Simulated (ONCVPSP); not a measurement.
## Cr ONCV: all-electron and pseudo phase curves

ONCVPSP 4.0.1 input, shortened (lines: element, Z, core and valence counts, functional; n l f; lmax; l rc ep ncon nbas qcut; lloc lpopt rc5 dvloc0; l nproj debl; icmod fcfact rcfact), PBEsol, scalar-relativistic:

```
  Cr 24.00    3    4  -116133      upf
    1    0    2.00
    2    0    2.00
    2    1    6.00
    3    0    2.00
    3    1    6.00
    3    2    5.00
    4    0    1.00
    2
    0    1.25    0.00    4    7    7.80
    1    1.50    0.00    4    8   11.40
    2    2.00    0.00    4    9    8.00
    4    5    0.95    2.00
    0    2    2.10
    1    3    0.70
    2    1    2.50
    0    0.00    0.00
```

In the p channel the program set the typed energies aside and used -1.666, 0.250, 0.950 Ha.

The phase is arctan(r·R′/R) of the radial function R(r), unwrapped; energies in Ha, scanned from -4 to 5 Ha. A pole is an energy at which the radial function vanishes at the test radius. The pseudo phase is shifted by a multiple of π to meet the all-electron one at the reference energy, and phase errors are pseudo minus all-electron; the curves can meet again beyond the range given. Levels narrower than the energy grid can be missing from the lists of poles.

For each channel, where are the poles, and over which energies does the pseudopotential scatter like the atom?

| channel | radius (bohr) | reference energy (Ha) | poles, all-electron | poles, pseudo | unbroken range about the reference energy with phases within 0.05 rad | phase error 1 Ha above the reference energy (rad) |
| --- | --- | --- | --- | --- | --- | --- |
| s | 1.27 | -0.15 | -1.37 | -1.37 | the whole range | -0.000 |
| p | 1.52 | -1.67 | -1.06 | -1.06 | the whole range | +0.000 |
| d | 2.03 | -0.11 | 0.19, 4.10 | 0.20 | below 0.7 | +0.090 |

Phases in the p channel:

| E (Ha) | all-electron | pseudo |
| --- | --- | --- |
| -3.98 | 1.159 | 1.159 |
| -3.74 | 1.122 | 1.122 |
| -3.50 | 1.073 | 1.073 |
| -3.26 | 1.005 | 1.005 |
| -3.02 | 0.905 | 0.905 |
| -2.78 | 0.742 | 0.742 |
| -2.54 | 0.449 | 0.449 |
| -2.30 | -0.076 | -0.076 |
| -2.06 | -0.700 | -0.700 |
| -1.82 | -1.110 | -1.110 |
| -1.58 | -1.335 | -1.335 |
| -1.34 | -1.469 | -1.469 |
| -1.10 | -1.560 | -1.560 |
| -0.86 | -1.628 | -1.628 |
| -0.62 | -1.683 | -1.683 |
| -0.38 | -1.733 | -1.733 |
| -0.14 | -1.780 | -1.780 |
| 0.10 | -1.827 | -1.827 |
| 0.34 | -1.876 | -1.876 |
| 0.58 | -1.932 | -1.932 |
| 0.82 | -1.997 | -1.997 |
| 1.06 | -2.077 | -2.077 |
| 1.30 | -2.179 | -2.179 |
| 1.54 | -2.313 | -2.313 |
| 1.78 | -2.497 | -2.497 |
| 2.02 | -2.746 | -2.746 |
| 2.26 | -3.059 | -3.059 |
| 2.50 | -3.393 | -3.393 |
| 2.74 | -3.687 | -3.687 |
| 2.98 | -3.911 | -3.911 |
| 3.22 | -4.074 | -4.074 |
| 3.46 | -4.193 | -4.193 |
| 3.70 | -4.282 | -4.281 |
| 3.94 | -4.349 | -4.349 |
| 4.18 | -4.403 | -4.403 |
| 4.42 | -4.447 | -4.447 |
| 4.66 | -4.483 | -4.483 |
| 4.90 | -4.513 | -4.513 |

Time and hardware: the ONCVPSP run behind this took 4 s on one thread (processor not recorded).
